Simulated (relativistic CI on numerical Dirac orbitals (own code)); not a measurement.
# One change at a time: Rf10+

Base calculation: Dirac-Coulomb-Breit CI, KLI orbitals optimised for each configuration, model QED (radiative potential, 1s self-energy scaled to tabulated hydrogen-like ionisation energies), unscaled Slater integrals.

Configurations in the expansion (outside the closed core [Xe] 4f14 5d10): 5f⁸6s²6p⁶, 5f⁹6s²6p⁵, 5f¹⁰6s6p⁵. Levels of other configurations are missing.

Variants: (1) QED terms removed. Shifts of the energy above 5f⁹6s²6p⁵ ⁷I9, in cm⁻¹, for the lowest level and the first level of each name with at least 55 % of one term (blank where a level changes its place among those of its configuration and J or its character, or is not in the variant):

```
         Level     Base   Δ(1)
 5f⁹6s²6p⁵ ⁷I9      0.0    0.0
 5f⁹6s²6p⁵ ⁷I8  21610.6  -81.6
5f⁹6s²6p⁵ ⁵L10  39503.1  -62.7
5f⁹6s²6p⁵ ⁵M11  39789.9  -65.6
5f⁹6s²6p⁵ ⁵N12  50674.0  -70.1
```

At this charge energies of transitions that change n are usually good to better than 1 %, and those within a shell (Δn = 0) to a few per cent. Terms inside the open d or f shell come out 10 to 20 % too wide with unscaled integrals. Levels and lines within the n = 5 or 6 shells can be off by up to 10 % or somewhat more, and those that change n by about 2 %, since core polarisation is missing. The computed lowest level isn't the tabulated ground level, which NIST ASD gives as 5f8 7F6.

Ionisation energy from the two ground configurations alone: base 192.441 eV; QED terms removed 192.365 eV. The NIST ASD value (theoretical) is 193 eV.

LS names give the leading component of a level, which can be under half, so a name can repeat, a term be missing and a line seem to break the LS rules.

Timing: of two timed runs behind this, the shorter needed 1.8 s of wall time and the longer 2.1 s, on one thread (processor not recorded).
